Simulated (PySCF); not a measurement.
## Electric field gradients of `Ic1cccnc1`, C5H4IN

Geometry:
```json
{"atom": "I1", "x (Å)": "3.129", "y (Å)": "0.838", "z (Å)": "-0.232"}
{"atom": "C2", "x (Å)": "1.126", "y (Å)": "0.242", "z (Å)": "-0.048"}
{"atom": "C3", "x (Å)": "0.100", "y (Å)": "1.185", "z (Å)": "-0.019"}
{"atom": "C4", "x (Å)": "-1.208", "y (Å)": "0.722", "z (Å)": "0.102"}
{"atom": "C5", "x (Å)": "-1.426", "y (Å)": "-0.652", "z (Å)": "0.188"}
{"atom": "N6", "x (Å)": "-0.444", "y (Å)": "-1.549", "z (Å)": "0.161"}
{"atom": "C7", "x (Å)": "0.806", "y (Å)": "-1.116", "z (Å)": "0.046"}
{"atom": "H8", "x (Å)": "0.316", "y (Å)": "2.253", "z (Å)": "-0.089"}
{"atom": "H9", "x (Å)": "-2.046", "y (Å)": "1.421", "z (Å)": "0.129"}
{"atom": "H10", "x (Å)": "-2.444", "y (Å)": "-1.046", "z (Å)": "0.284"}
{"atom": "H11", "x (Å)": "1.597", "y (Å)": "-1.874", "z (Å)": "0.026"}
```

[PySCF 2.14.0: field gradients with picture change; BHandHLYP/pcJ-1 (dyall-v2z on I), spin–orbit X2C-1e with SNSO screening, gas phase, finite nuclei, structure from PBE0-D3(BJ)/def2-SVP]

Quadrupole moments (barn): 127I -0.696, 14N 0.02044.

(1) Give Vzz, the asymmetry η and eQq/h.

(2) Where would the pure NQR of 127I at I1 lie?

(3) What do the heavy atoms' gradients become without picture change?

Answers

(1) 
```tsv
nucleus	atoms	Vzz (au)	η	eQq/h (MHz)
127I	I1	12.888	0.02	-2107.7
14N	N6	-1.182	0.39	-5.68
```

(2) I = 5/2 and η near 0: ν(±1/2 ↔ ±3/2) = 3/20 |eQq/h| = 316 MHz and ν(±3/2 ↔ ±5/2) = 632 MHz, for the free molecule; solids mostly lie some per cent lower.

(3) 
```tsv
atoms	with picture change	without
I1	12.888	14.000
```

Vzz in au. Without picture change the untransformed operator acts on decoupled orbitals, whose amplitude near the nucleus is too large.

Cost: the BHandHLYP/pcJ-1 I:dyall-v2z NMR shielding run behind this (11 atoms in its input) took 6.2 min of wall time on one thread of Intel Xeon Platinum 8488C, with a peak memory of 1.9 GiB. The host was shared, so the time is rough.
